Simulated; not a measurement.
CH₇OSbSi (`C[O][SbH][SiH3]`). Total charge 0; spin multiplicity 1. Sb: def2 effective core potential.

```
atom   x (Å)   y (Å)   z (Å)
  C1  -1.732  -1.434  -0.372
  O2  -0.699  -0.727   0.266
 Sb3   0.974  -0.458  -0.760
 Si4   1.690   1.428   0.848
  H5  -2.171  -0.864  -1.203
  H6  -1.403  -2.408  -0.762
  H7  -2.519  -1.617   0.366
  H8   0.326   0.717  -1.846
  H9   0.564   2.363   1.095
 H10   2.142   0.836   2.134
 H11   2.830   2.162   0.234
```

Q: What are the harmonic wavenumbers in cm⁻¹ at PBE0-D4/def2-TZVP (finite differences of forces, unscaled)? (Estimate.)

A: the program gave: 36, 81, 99, 146, 238, 307, 391, 482, 545, 603, 660, 851, 930, 940, 1110, 1174, 1191, 1471, 1486, 1496, 1894, 2211, 2230, 2243, 2980, 3031, 3091.

Q: Is this a minimum?

A: Yes, all 27 modes are real.

Q: Give the ideal-gas thermochemistry at 298.15 K and 1 bar (rigid rotor, harmonic oscillator; point group C1, symmetry number 1).

A: Zero-point energy 190.9 kJ/mol; H(298) − E = 214.5 kJ/mol; entropy 383.5 J/(mol·K), of which translation 174.0, rotation 115.9, vibration 93.7; G(298) − E = 100.2 kJ/mol. Modes under 100 cm⁻¹ are hindered rotations or soft bends, so the harmonic entropy is rough.

Wall times of runs on this molecule (11 atoms): PBE0-D4/def2-TZVP relaxation, 68 s; PBE0-D4/def2-TZVP vibrational analysis, 2.7 min. They ran on 4 threads of Arm Neoverse V1. The hosts were shared with other jobs. The program was a development build.
